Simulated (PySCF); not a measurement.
Isomers of C5H12OS, one GFN2-xTB conformer each. Single-point energies are computed at PBE0/pcSseg-1 (PySCF, gas phase, no added dispersion term), electronic only.

| SMILES | GFN2-xTB relative energy (kcal/mol) |
| --- | --- |
| CCO[C@H](C)SC | 0.5 |
| CC[C@@H](C)[S@@](C)=O | 7.9 |
| COC(C)(C)CS | 0.0 |
| CCS[C@@H](C)OC | 1.8 |

Conformers: `[CH3:1][CH2:2][O:3][C@H:4]([CH3:5])[S:6][CH3:7]` with C1–C2–O3–C4 -178°, C2–O3–C4–C5 -166°, O3–C4–S6–C7 55°; `[CH3:1][CH2:2][C@@H:3]([CH3:4])[S@@:5]([CH3:6])=[O:7]` with C1–C2–C3–C4 175°, C2–C3–S5–C6 167°; `[CH3:1][O:2][C:3]([CH3:4])([CH3:5])[CH2:6][SH:7]` with C1–O2–C3–C4 -68°, O2–C3–C6–S7 -61°, C3–C6–S7–H 52°; `[CH3:1][CH2:2][S:3][C@@H:4]([CH3:5])[O:6][CH3:7]` with C1–C2–S3–C4 -146°, C2–S3–C4–C5 -67°, S3–C4–O6–C7 70°.

Task: What does PBE0/pcSseg-1 give for the same structures?

Result: 
| SMILES | PBE0/pcSseg-1 E (Eh) | PBE0/pcSseg-1 (kcal/mol) | GFN2-xTB (kcal/mol) | point group |
| --- | --- | --- | --- | --- |
| CCO[C@H](C)SC | -670.64971 | 0.0 | 0.5 | C1 |
| COC(C)(C)CS | -670.64653 | 2.0 | 0.0 | C1 |
| CCS[C@@H](C)OC | -670.64537 | 2.7 | 1.8 | C1 |
| CC[C@@H](C)[S@@](C)=O | -670.61256 | 23.3 | 7.9 | C1 |

GFN2-xTB puts COC(C)(C)CS lowest instead; measured from each level's own lowest isomer, the values differ by up to 15.4 kcal/mol (CC[C@@H](C)[S@@](C)=O: 7.9 against 23.3). As drawn, the highest has an S=O bond, which the lowest lacks. Neighbours under 2.5 kcal/mol apart (CCO[C@H](C)SC and COC(C)(C)CS; COC(C)(C)CS and CCS[C@@H](C)OC) can change places with a better method, another conformer or zero-point energy.

Task: Which frontier levels, dipoles and rotational constants go with these structures?

Result: 
```json
{"SMILES": "CCO[C@H](C)SC", "HOMO (eV, PBE0/pcSseg-1)": "-6.32", "LUMO (eV)": "1.16", "dipole (D)": "1.05", "A, B, C (MHz)": "2951, 1383, 1167"}
{"SMILES": "COC(C)(C)CS", "HOMO (eV, PBE0/pcSseg-1)": "-6.51", "LUMO (eV)": "1.04", "dipole (D)": "2.78", "A, B, C (MHz)": "3013, 1493, 1294"}
{"SMILES": "CCS[C@@H](C)OC", "HOMO (eV, PBE0/pcSseg-1)": "-6.34", "LUMO (eV)": "1.04", "dipole (D)": "0.93", "A, B, C (MHz)": "2744, 1509, 1233"}
{"SMILES": "CC[C@@H](C)[S@@](C)=O", "HOMO (eV, PBE0/pcSseg-1)": "-6.52", "LUMO (eV)": "0.90", "dipole (D)": "3.56", "A, B, C (MHz)": "2907, 1597, 1403"}
```

Run times: 4 timed runs behind this (PBE0/pcSseg-1 NMR shielding; inputs of 19 atoms) took 30 to 48 s of wall time each, on one thread of Intel Xeon 6975P-C or Intel Xeon Platinum 8559C (where recorded). Some hosts were shared, so the times are rough.
